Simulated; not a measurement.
Ionisation ladder of uranium, from U to U21+. Each ion is in the ground configuration listed by NIST, and IE = E(next ion) - E(this ion). Calculated with a radial shooting solver on a logarithmic mesh with Libxc functionals: scalar-relativistic Kohn-Sham, PBE, spin-polarised, spherical densities, finite nucleus; open shells are filled with parallel spins first (spin-orbit coupling, left out, can overturn this in heavy ions); Fermi nuclear charge, rms radius 5.8571 fm.

species       configuration  IE, Delta-SCF (eV)  -e(HOMO) (eV)     HOMO  IE, NIST (eV)       kind  error (eV)
U          [Rn] 5f3 6d1 7s2               5.726          2.688    6d up          6.194       exp.      -0.468
U+             [Rn] 5f3 7s2              11.247          9.739  7s down           11.6       exp.      -0.353
U2+                [Rn] 5f4              20.172         14.126    5f up           19.8       exp.      +0.372
U3+                [Rn] 5f3              33.334         26.447    5f up             37       exp.      -3.366
U4+                [Rn] 5f2              47.890         40.356    5f up             46     theory      +1.890
U5+                [Rn] 5f1              63.589         55.513    5f up             62  semi-emp.      +1.589
U6+                    [Rn]              92.479         86.047       6p             89     theory      +3.479
U7+                [Hg] 6p5              105.58         99.064  6p down            101     theory        +4.6
U8+                [Hg] 6p4              118.85         112.26  6p down            116     theory        +2.8
U9+                [Hg] 6p3              136.15         129.20    6p up            129     theory        +7.3
U10+               [Hg] 6p2              150.31         143.30    6p up            158     theory        -7.7
U11+               [Hg] 6p1              164.55         157.51    6p up            173     theory        -8.4
U12+                   [Hg]              213.76         205.64       6s            210     theory        +3.8
U13+     [Xe] 4f14 5d10 6s1              231.90         223.63    6s up            227     theory        +4.9
U14+         [Xe] 4f14 5d10              327.50         314.94       5d            323     theory        +4.5
U15+          [Xe] 4f14 5d9              353.25         340.53  5d down            348     theory        +5.3
U16+          [Xe] 4f14 5d8              379.36         366.48  5d down            375     theory        +4.4
U17+          [Xe] 4f14 5d7              405.77         392.76  5d down            402     theory        +3.8
U18+          [Xe] 4f14 5d6              432.43         419.32  5d down            431     theory        +1.4
U19+          [Xe] 4f14 5d5              467.18         453.52    5d up            458     theory        +9.2
U20+          [Xe] 4f14 5d4              495.26         481.46    5d up            497     theory        -1.7
U21+          [Xe] 4f14 5d3              523.64         509.72    5d up            525     theory        -1.4

Reference values: NIST Atomic Spectra Database (exp. = measured, semi-emp. = semi-empirical, theory = theoretical value adopted there). Errors are taken from the NIST values before rounding. The ionisation energy per charge of the ion left behind rises most, in proportion, at U14+ ([Xe] 4f14 5d10), from 16.564 to 21.833 eV. Against the entries that are not theoretical the mean signed error is -3.1 % and the largest -9.2 %. Open shells are spherical and high-spin; term and fine-structure splittings are not resolved. Spin-orbit splitting is averaged out at the scalar-relativistic level.

Run times: 23 timed runs behind this needed 0.28 to 0.38 s of wall time each (median 0.31 s), on one thread (processor not recorded).
